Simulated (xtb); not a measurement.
CH, charge +1, singlet, geometry from GFN2-xTB (a state made from the parent by changing its charge); GFN2-xTB in xtb.

Input for xtb:
```
$ xtb mol.xyz --gfn 2 --chrg 1 --acc 0.0001 --json

# file mol.xyz
2

C     -0.00000000    -0.00000000    -0.17147693
H      0.00000000     0.00000000     1.02886157
```

Output, abridged:

```
   ID    Z sym.   atoms
    1    6 C      1
    2    1 H      2

           -------------------------------------------------
          |                Calculation Setup                |
           -------------------------------------------------

           -------------------------------------------------
          |                 G F N 2 - x T B                 |
           -------------------------------------------------

          ...................................................
          :                      SETUP                      :
          :.................................................:
          :  # basis functions                   5          :
          :  # atomic orbitals                   5          :
          :  # shells                            3          :
          :  # electrons                         4          :
          :  max. iterations                   250          :
          :  Hamiltonian                  GFN2-xTB          :
          :  restarted?                      false          :
          :  GBSA solvation                  false          :
          :  PC potential                    false          :
          :  electronic temp.          300.0000000     K    :
          :  accuracy                    0.0001000          :
          :  -> integral cutoff          0.6500000E+02      :
          :  -> integral neglect         0.1000000E-11      :
          :  -> SCF convergence          0.1000000E-09 Eh   :
          :  -> wf. convergence          0.1000000E-07 e    :
          :  Broyden damping             0.4000000          :
          :  net charge                          1          :
          :  unpaired electrons                  0          :
          ...................................................

 iter      E             dE          RMSdq      gap      omega  full diag
   1     -1.6870788 -0.168708E+01  0.195E+01    1.14       0.0  T
   2     -1.6999836 -0.129047E-01  0.118E+01    0.68       1.0  T
   3     -1.7022375 -0.225391E-02  0.148E+00    0.32       1.0  T
   4     -1.7043126 -0.207506E-02  0.397E-01    0.52       1.0  T
   5     -1.7043067  0.587900E-05  0.301E-01    0.48       1.0  T
   6     -1.7043497 -0.430313E-04  0.463E-02    0.52       1.5  T
   7     -1.7043513 -0.156711E-05  0.492E-03    0.51      14.4  T
   8     -1.7043513 -0.382655E-08  0.281E-03    0.51      25.2  T
   9     -1.7043513 -0.426301E-09  0.306E-05    0.51    2312.1  T
  10     -1.7043513 -0.114575E-12  0.658E-06    0.51   10743.4  T
  11     -1.7043513 -0.264233E-13  0.279E-07    0.51  100000.0  T
  12     -1.7043513  0.888178E-15  0.721E-09    0.51  100000.0  T
  13     -1.7043513 -0.222045E-14  0.221E-10    0.51  100000.0  T

   *** convergence criteria satisfied after 13 iterations ***

         :::::::::::::::::::::::::::::::::::::::::::::::::::::
         ::                     SUMMARY                     ::
         :::::::::::::::::::::::::::::::::::::::::::::::::::::
         :: total energy              -1.697295789270 Eh    ::
         :: gradient norm              0.000097699323 Eh/a0 ::
         :: HOMO-LUMO gap              0.511683891877 eV    ::
         ::.................................................::
         :: SCC energy                -1.704351284173 Eh    ::
         :: -> isotropic ES            0.248651039302 Eh    ::
         :: -> anisotropic ES         -0.016170003355 Eh    ::
         :: -> anisotropic XC          0.013946759470 Eh    ::
         :: -> dispersion             -0.000035564665 Eh    ::
         :: repulsion energy           0.007055494904 Eh    ::
         :: add. restraining           0.000000000000 Eh    ::
         :: total charge               0.999999999778 e     ::
         :::::::::::::::::::::::::::::::::::::::::::::::::::::

           -------------------------------------------------
          |                Property Printout                |
           -------------------------------------------------

    * Orbital Energies and Occupations

         #    Occupation            Energy/Eh            Energy/eV
      -------------------------------------------------------------
         1        2.0000           -1.0977917             -29.8724
         2        1.9999           -0.9946459             -27.0657 (HOMO)
         3        0.0001           -0.9758419             -26.5540 (LUMO)
         4        0.0001           -0.9758419             -26.5540
         5                         -0.4215642             -11.4713
      -------------------------------------------------------------
                  HL-Gap            0.0188040 Eh            0.5117 eV
             Fermi-level           -0.9855732 Eh          -26.8188 eV

     #   Z          covCN         q      C6AA      α(0)
     1   6 C        0.887     0.453    24.476     8.270
     2   1 H        0.887     0.547     0.284     0.833

 Mol. C6AA /au·bohr⁶  :         30.024074
 Mol. C8AA /au·bohr⁸  :        809.755053
 Mol. α(0) /au        :          9.103036

Wiberg/Mayer (AO) data.
largest (>0.10) Wiberg bond orders for each atom

 ---------------------------------------------------------------------------
     #   Z sym  total        # sym  WBO       # sym  WBO       # sym  WBO
 ---------------------------------------------------------------------------
     1   6 C    0.701 --     2 H    0.701
     2   1 H    0.701 --     1 C    0.701
 ---------------------------------------------------------------------------

Topologies differ in total number of bonds
Writing topology from bond orders to xtbtopo.mol

molecular dipole:
                 x           y           z       tot (Debye)
 q only:        0.000       0.000       0.917
   full:       -0.000       0.000       1.148       2.919
molecular quadrupole (traceless):
                xx          xy          yy          xz          yz          zz
 q only:       -1.058       0.000      -1.058       0.000       0.000       2.116
  q+dip:       -1.366       0.000      -1.366       0.000      -0.000       2.731
   full:       -0.364       0.000      -0.364       0.000      -0.000       0.729

           -------------------------------------------------
          | TOTAL ENERGY               -1.697295789270 Eh   |
          | GRADIENT NORM               0.000097699323 Eh/α |
          | HOMO-LUMO GAP               0.511683891877 eV   |
           -------------------------------------------------

normal termination of xtb
```
